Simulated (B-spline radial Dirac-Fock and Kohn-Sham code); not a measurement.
# Neutral fermium: differential elastic cross section for electrons at 4.31 keV

Level of theory: relativistic (Dirac) partial waves in the static field of the Dirac-Fock atom with Furness-McCarthy exchange, without polarisation or absorption potentials; an atomic code on a B-spline grid.

```
θ (°)  dσ/dΩ (a₀²/sr)  Sherman function
    5            47.4             0.000
   10            7.46             0.003
   15            2.34             0.004
   20            1.09            -0.005
   25           0.603            -0.021
   30           0.368            -0.031
   35           0.244            -0.021
   40           0.174             0.014
   45           0.129             0.064
   50          0.0975             0.108
   55          0.0736             0.125
   60          0.0557             0.095
   65          0.0432             0.005
   70          0.0355            -0.125
   75          0.0321            -0.237
   80          0.0320            -0.272
   85          0.0341            -0.226
   90          0.0368            -0.134
   95          0.0387            -0.029
  100          0.0386             0.074
  105          0.0357             0.175
  110          0.0301             0.278
  115          0.0225             0.391
  120          0.0146             0.513
  125         0.00854             0.544
  130         0.00654             0.098
  135          0.0107            -0.368
  140          0.0224            -0.378
  145          0.0419            -0.293
  150          0.0684            -0.219
  155          0.0998            -0.161
  160           0.133            -0.117
  165           0.164            -0.081
  170           0.190            -0.052
  175           0.207            -0.025
```

The total elastic cross section is 6.08 a₀², the first transport cross section 0.648 a₀² and the second, weighted with (3/2) sin²θ, 0.745 a₀². The mean deflection is ⟨1 − cos θ⟩ = 0.107, and 4.2 % of the collisions scatter beyond 90°.

On this grid of angles the cross section has minima near 80°, 130°.

Values without a named source are computed, but for edge energies of neutral atoms, which are taken from tables.
